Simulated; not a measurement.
Reactions of GeH₈SSi₂, SMILES `[SiH3][SiH2][S][GeH3]`.

Gas-phase electronic energies from the program, PBE0-D4/def2-TZVP geometries. CCSD(T)/CBS is the MP2 limit (def2-TZVPP, def2-QZVPP) plus CCSD(T) − MP2 in def2-TZVPP, frozen cores. This one scheme is used for every species, atoms too. Functionals use def2-TZVPP. No spin–orbit coupling; open shells (•) take unrestricted orbitals. Spin–orbit coupling would lower the free atoms: a little for S, Si; clearly for Ge. Elements past krypton have def2 core potentials. For Ge, Se, Sn outer-core shells are correlated without core-valence functions, so the limit isn't a true one: a few kJ/mol of doubt a bond, and 10 to 20 or more in all where bonds break to atoms. Scalar relativity is left out up to krypton. Each species was taken in one conformer, which may not be the lowest.

```tsv
reaction	CCSD(T)/CBS(def2) (eV)
`[SiH3][SiH2][S][GeH3]` → Ge• + 8 H• + S• + 2 Si•	35.39
`[SiH3][SiH2][S][GeH3]` + H₂ → `[SiH3][S][GeH3]` + SiH₄	?
`[SiH3][SiH2][S][GeH3]` + `B[SeH]` → `B[Se][SiH2][SiH3]` + `[SH][GeH3]`	0.05
`[SiH3][SiH2][S][GeH3]` + `OBO` → `OBO[SiH2][SiH3]` + `[SH][GeH3]`	-0.15
`[SiH3][SiH2][S][GeH3]` + H₂S → `[SH][GeH3]` + `[SiH3][SiH2]S`	0.11
`[SiH3][SiH2][S][GeH3]` + `[OH][SnH]([F])[F]` → `[F][SnH]([F])[O][SiH3]` + `[SiH3][S][GeH3]`	-1.01
`[SiH3][SiH2][S][GeH3]` + ethanol → `CC[O][GeH3]` + `[SiH3][SiH2]S`	0.31
`[SiH3][SiH2][S][GeH3]` + H₂O → `O[SiH2][S][GeH3]` + SiH₄	?
`[SiH3][SiH2][S][GeH3]` → `[S][GeH3]`• + `[SiH2][SiH3]`•	3.89
`[SiH3][SiH2][S][GeH3]` + HCl → `Cl[SiH2][S][GeH3]` + SiH₄	?
```

Q: Fill in the missing values. (Best estimate.)

A: The calculation gave: `[SiH3][SiH2][S][GeH3]` + H₂ → `[SiH3][S][GeH3]` + SiH₄: -0.18 eV; `[SiH3][SiH2][S][GeH3]` + H₂O → `O[SiH2][S][GeH3]` + SiH₄: -0.96 eV; `[SiH3][SiH2][S][GeH3]` + HCl → `Cl[SiH2][S][GeH3]` + SiH₄: -0.98 eV.

Largest T1 diagnostic: 0.015, for `[SiH2][SiH3]`•.

Wall-clock times of runs on species here (2 to 12 atoms): PBE0-D4/def2-TZVPP single point (21 runs), 0.05 to 5.5 s each; MP2/def2-QZVPP single point (14 runs), 7.5 to 35 s each; PBE0-D4/def2-TZVP relaxation (21 runs), 0.15 to 62 s each; PBE0-D4/def2-TZVP vibrational analysis (18 runs), 0.15 s to 2.9 min each. They ran on 2 to 4 threads of various AMD EPYC, Arm Neoverse and Intel Xeon processors (where recorded). Some hosts were shared with other jobs. The program was a development build.
